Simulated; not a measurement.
The numbers below are computed, except where a source is named.
All-electron atom: Nb4+ in [Ar] 3d10 4s1.5 4p6 4d1 4f0.5 (fractional occupations, a model configuration).

Level of theory: scalar-relativistic Kohn-Sham, MS2 meta-GGA, spin-polarised, spherical densities, finite nucleus; open shells are filled with parallel spins first (spin-orbit coupling, left out, can overturn this in heavy ions); meta-GGA in the generalised Kohn-Sham scheme; Fermi nuclear charge, rms radius 4.324 fm (a radial shooting solver on a logarithmic mesh with Libxc functionals).

Energy parts (eV):
total: -103810.582
kinetic: 106893.612
electron-nucleus: -248204.740
Hartree: 40683.991
exchange-correlation: -3183.446

Orbitals (lengths in bohr, moments of r in powers of bohr; r(90%) holds 90 % of the orbital's charge):
orbital	occ.	eigenvalue (eV)	<r>	r(90%)
1s up	1	-18886.64	0.03608	0.0646
1s down	1	-18886.54	0.03608	0.0646
2s up	1	-2694.199	0.1578	0.244
2s down	1	-2693.986	0.1578	0.244
2p up	3	-2406.940	0.1377	0.224
2p down	3	-2406.739	0.1377	0.224
3s up	1	-497.4177	0.4414	0.652
3s down	1	-497.2899	0.4414	0.652
3p up	3	-402.6280	0.4447	0.672
3p down	3	-402.4438	0.4446	0.672
3d up	5	-249.5426	0.4324	0.692
3d down	5	-249.2358	0.4321	0.692
4s up	1	-109.5062	1.131	1.63
4s down	0.5	-107.6237	1.131	1.63
4p up	3	-83.9365	1.237	1.81
4p down	3	-81.9896	1.237	1.81
4d up	1	-46.8278	1.561	2.36
4d down	0	-44.6704	1.562	2.37
4f up	0.5	-19.4552	2.952	4.54
5s up	0	-36.5175	2.600	3.67
5s down	0	-34.5064	2.619	3.69
5p up	0	-29.9076	2.935	4.16

The highest occupied level is 4f up at -19.455 eV. The configuration is held as typed, so some empty levels lie below it. The spin density at the nucleus is 58.33 e/bohr^3 (1s 0.35, 2s -0.06, 3s 0.64, 4s 57.40). The electron density at the nucleus is 8.401e+04 e/bohr^3 (large components only). The density falls to 0.001 e/bohr^3 at r = 3.49 bohr. Summed over all electrons, <r^2> = 24.74 bohr^2, which gives a Langevin (diamagnetic) susceptibility term of -19.6 x 10^-6 cm^3/mol.

Timing: the calculation behind this needed 0.15 s of wall time on one thread (processor not recorded).
